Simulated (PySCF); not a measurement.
Isomers of C8H10N2.

All values: PBE0/pcSseg-1 (PySCF) at GFN2-xTB geometries, gas phase, one conformer each. Dipoles and anisotropies that the point group forbids are given as zero.

Problem. Rank by the highest IAO charge on any atom, lowest value first.
A. `[H]/[N:2]=[CH:3]\[C@@H:4]1[C@H:5]2[CH:6]=[CH:7][C@@H:8](/[CH:9]=[N:10]/[H])[C@@H:12]12` with N2–C3–C4–C5 -148°, C7–C8–C9–N10 18°
B. `[CH2:1]=[CH:2][c:3]1[cH:4][c:5]([CH3:6])[n:7][n:8][c:9]1[CH3:10]` with C1–C2–C3–C4 31°
C. `[CH:1]#[C:2][CH2:3][n:4]1[n:5][cH:6][c:7]([CH3:8])[c:9]1[CH3:10]` with C2–C3–N4–N5 -110°

Solution. B (+0.173 e), C (+0.204 e), A (+0.254 e).

Problem. Rank by HOMO–LUMO gap, lowest first.
A. `[CH2:1]=[CH:2][CH2:3][n:4]1[cH:5][c:6]([CH:7]=[CH2:8])[cH:9][n:10]1` with C1–C2–C3–N4 -127°, C2–C3–N4–C5 63°, C5–C6–C7–C8 5°
B. `[CH3:1][c:2]1[cH:3][n:4][n:5][cH:6][c:7]1[CH:8]1[CH2:9][CH2:10]1` with C6–C7–C8–C9 -93°
C. `[CH:1]#[C:2][CH2:3][N:4]1[CH2:5][CH2:6][C:7]([CH:8]=[CH2:9])=[N:10]1` with C2–C3–N4–C5 67°, C6–C7–C8–C9 0°
D. `[CH:1]#[C:2][CH2:3][n:4]1[cH:5][c:6]([CH3:7])[c:8]([CH3:9])[n:10]1` with C2–C3–N4–C5 -54°
E. `[CH2:1]=[CH:2][c:3]1[cH:4][cH:5][n:6][n:7]1[CH:8]1[CH2:9][CH2:10]1` with C1–C2–C3–C4 1°, N6–N7–C8–C9 -26°
F. `[CH2:1]=[CH:2][c:3]1[cH:4][c:5]([CH3:6])[n:7][n:8][c:9]1[CH3:10]` with C1–C2–C3–C4 31°

Solution. F (4.68 eV), C (4.86 eV), B (5.24 eV), E (5.52 eV), A (5.85 eV), D (7.12 eV).

Problem. Rank by LUMO energy, highest first.
A. `[CH2:1]=[CH:2][CH2:3][n:4]1[cH:5][c:6]([CH:7]=[CH2:8])[cH:9][n:10]1` with C1–C2–C3–N4 -127°, C2–C3–N4–C5 63°, C5–C6–C7–C8 5°
B. `[H]/[N:2]=[CH:3]\[C@@H:4]1[C@H:5]2[CH:6]=[CH:7][C@@H:8](/[CH:9]=[N:10]/[H])[C@@H:12]12` with N2–C3–C4–C5 -148°, C7–C8–C9–N10 18°
C. `[CH:1]#[C:2][CH2:3][N:4]1[CH2:5][CH2:6][C:7]([CH:8]=[CH2:9])=[N:10]1` with C2–C3–N4–C5 67°, C6–C7–C8–C9 0°
D. `CC(C)(C)/C(C#N)=C\C#N`
E. `[N:1]#[C:2][C@H:3]1[CH2:4][CH2:5][C@H:6]([C:7]#[N:8])[CH2:9][CH2:10]1` with C2–C3–C4–C5 65°, C3–C4–C5–C6 57°, C4–C5–C6–C7 65°, C5–C6–C9–C10 57°
F. `[CH3:1]/[N:2]=[CH:3]\[c:4]1[cH:5][cH:6][n:7][cH:8][c:9]1[CH3:10]` with N2–C3–C4–C5 -57°

Solution. E (0.39 eV), B (-0.24 eV), A (-0.47 eV), C (-0.76 eV), F (-1.34 eV), D (-2.70 eV).

All values together:

| SMILES | μ (D) | HOMO (eV) | LUMO (eV) | lowest IAO charge (e) | highest IAO charge (e) | lowest Hirshfeld charge (e) | highest Hirshfeld charge (e) |
| --- | --- | --- | --- | --- | --- | --- | --- |
| C/N=C\c1ccncc1C | 0.82 | -7.09 | -1.34 | -0.430 (C) | +0.162 (H) | -0.163 (N) | +0.054 (H) |
| C=CCn1cc(C=C)cn1 | 2.19 | -6.32 | -0.47 | -0.328 (C) | +0.182 (H) | -0.151 (N) | +0.059 (H) |
| C#CCN1CCC(C=C)=N1 | 2.05 | -5.63 | -0.76 | -0.339 (C) | +0.202 (H) | -0.114 (C) | +0.093 (H) |
| [H]/N=C\[C@@H]1[C@H]2C=C[C@@H](/C=N/[H])[C@H]21 | 3.03 | -6.80 | -0.24 | -0.444 (N) | +0.254 (H) | -0.247 (N) | +0.115 (H) |
| C#CCn1cc(C)c(C)n1 | 1.74 | -6.64 | 0.48 | -0.434 (C) | +0.204 (H) | -0.156 (N) | +0.095 (H) |
| Cc1cnncc1C1CC1 | 5.32 | -6.39 | -1.15 | -0.429 (C) | +0.160 (H) | -0.117 (N) | +0.054 (H) |
| CC(C)(C)/C(C#N)=C\C#N | 2.26 | -8.41 | -2.70 | -0.421 (C) | +0.201 (H) | -0.194 (N) | +0.093 (C) |
| [H]/N=C/C=N\[C@H]1C=CC=CC1 | 2.98 | -6.07 | -1.86 | -0.412 (N) | +0.259 (H) | -0.167 (N) | +0.122 (H) |
| C#CCn1ncc(C)c1C | 2.59 | -6.50 | 0.46 | -0.438 (C) | +0.204 (H) | -0.161 (N) | +0.096 (H) |
| N#C[C@H]1CC[C@H](C#N)CC1 | 0.00 | -9.23 | 0.39 | -0.254 (N/C) | +0.176 (H) | -0.228 (N) | +0.090 (C) |
| C=Cc1cc(C)nnc1C | 4.26 | -6.42 | -1.73 | -0.438 (C) | +0.173 (H) | -0.121 (C) | +0.061 (C) |
| C=Cc1ccnn1C1CC1 | 2.01 | -6.41 | -0.90 | -0.308 (C) | +0.176 (H) | -0.137 (N) | +0.057 (H) |

Conformers: `[CH3:1]/[N:2]=[CH:3]\[c:4]1[cH:5][cH:6][n:7][cH:8][c:9]1[CH3:10]` with N2–C3–C4–C5 -57°; `[CH2:1]=[CH:2][CH2:3][n:4]1[cH:5][c:6]([CH:7]=[CH2:8])[cH:9][n:10]1` with C1–C2–C3–N4 -127°, C2–C3–N4–C5 63°, C5–C6–C7–C8 5°; `[CH:1]#[C:2][CH2:3][N:4]1[CH2:5][CH2:6][C:7]([CH:8]=[CH2:9])=[N:10]1` with C2–C3–N4–C5 67°, C6–C7–C8–C9 0°; `[H]/[N:2]=[CH:3]\[C@@H:4]1[C@H:5]2[CH:6]=[CH:7][C@@H:8](/[CH:9]=[N:10]/[H])[C@@H:12]12` with N2–C3–C4–C5 -148°, C7–C8–C9–N10 18°; `[CH:1]#[C:2][CH2:3][n:4]1[cH:5][c:6]([CH3:7])[c:8]([CH3:9])[n:10]1` with C2–C3–N4–C5 -54°; `[CH3:1][c:2]1[cH:3][n:4][n:5][cH:6][c:7]1[CH:8]1[CH2:9][CH2:10]1` with C6–C7–C8–C9 -93°; `[H]/[N:1]=[CH:2]/[CH:3]=[N:4]\[C@H:5]1[CH:6]=[CH:7][CH:8]=[CH:9][CH2:10]1` with N1–C2–C3–N4 21°, C3–N4–C5–C6 152°, N4–C5–C6–C7 155°, C6–C7–C8–C9 -15°, C8–C9–C10–C5 31°, N4–C5–C10–C9 -166°; `[CH:1]#[C:2][CH2:3][n:4]1[n:5][cH:6][c:7]([CH3:8])[c:9]1[CH3:10]` with C2–C3–N4–N5 -110°; `[N:1]#[C:2][C@H:3]1[CH2:4][CH2:5][C@H:6]([C:7]#[N:8])[CH2:9][CH2:10]1` with C2–C3–C4–C5 65°, C3–C4–C5–C6 57°, C4–C5–C6–C7 65°, C5–C6–C9–C10 57°; `[CH2:1]=[CH:2][c:3]1[cH:4][c:5]([CH3:6])[n:7][n:8][c:9]1[CH3:10]` with C1–C2–C3–C4 31°; `[CH2:1]=[CH:2][c:3]1[cH:4][cH:5][n:6][n:7]1[CH:8]1[CH2:9][CH2:10]1` with C1–C2–C3–C4 1°, N6–N7–C8–C9 -26°.

Timing: 12 timed runs behind this (PBE0/pcSseg-1 NMR shielding; inputs of 20 atoms) needed 39 s to 2.1 min of wall time each (median 53 s), on one thread of Arm Neoverse V1 (where recorded). Some hosts were shared with other jobs, which can slow a run.
